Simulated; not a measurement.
Pd4+, 42 electrons, occupied as [Ar] 3d10 4s2 4p5.75 4d6 4f0.25 (fractional occupations, a model configuration).

All-electron calculation, scalar-relativistic Kohn-Sham, BLYP, spin-polarised, spherical densities, finite nucleus; open shells are filled with parallel spins first (spin-orbit coupling, left out, can overturn this in heavy ions); Fermi nuclear charge, rms radius 4.5318 fm. Program: a radial shooting solver on a logarithmic mesh with Libxc functionals.

Energy parts (hartree):
part                        energy
total                  -5041.52142
kinetic                 5229.65812
electron-nucleus      -12088.12139
Hartree                 1959.45653
exchange-correlation    -142.51467

Orbitals (lengths in bohr, moments of r in powers of bohr; r(max) is where P^2 peaks):
orbital,occ.,eigenvalue (hartree),<r^4>,<r>,r(max)
1s up,1,-890.5089,4.882e-06,0.03185,0.02066
1s down,1,-890.5068,4.882e-06,0.03185,0.02066
2s up,1,-132.0023,0.0008748,0.1383,0.1168
2s down,1,-131.9699,0.0008746,0.1383,0.1168
2p up,3,-118.5994,0.0006268,0.1206,0.09338
2p down,3,-118.5737,0.0006265,0.1206,0.09338
3s up,1,-25.65815,0.04164,0.3793,0.3417
3s down,1,-25.63984,0.04154,0.3793,0.3418
3p up,3,-21.25550,0.04477,0.3787,0.3348
3p down,3,-21.23471,0.04461,0.3786,0.3349
3d up,5,-14.26376,0.04381,0.3575,0.2820
3d down,5,-14.23300,0.04355,0.3573,0.2822
4s up,1,-5.38450,1.417,0.9304,0.8469
4s down,1,-5.24556,1.416,0.9287,0.8442
4p up,3,-4.09716,2.059,1.009,0.9007
4p down,2.75,-3.95539,2.085,1.009,0.8980
4d up,5,-2.21516,5.355,1.235,1.035
4d down,1,-2.08136,5.870,1.254,1.035
5s up,0,-1.59844,42.08,2.207,2.034
5s down,0,-1.54911,45.96,2.260,2.077
5p up,0,-1.27671,70.98,2.509,2.306
5p down,0,-1.24319,76.95,2.567,2.364
5d up,0,-0.83797,213.6,3.288,3.042
4f up,0.25,-0.72652,131.5,2.689,2.267
5f up,0,-0.43956,1817,5.463,5.660

The highest occupied level is 4f up at -19.770 eV. The configuration is held as typed, so some empty levels lie below it. The density falls to 0.001 e/bohr^3 at r = 3.13 bohr.

Time and hardware: the calculation behind this needed 0.36 s (wall time) on one thread (processor not recorded).
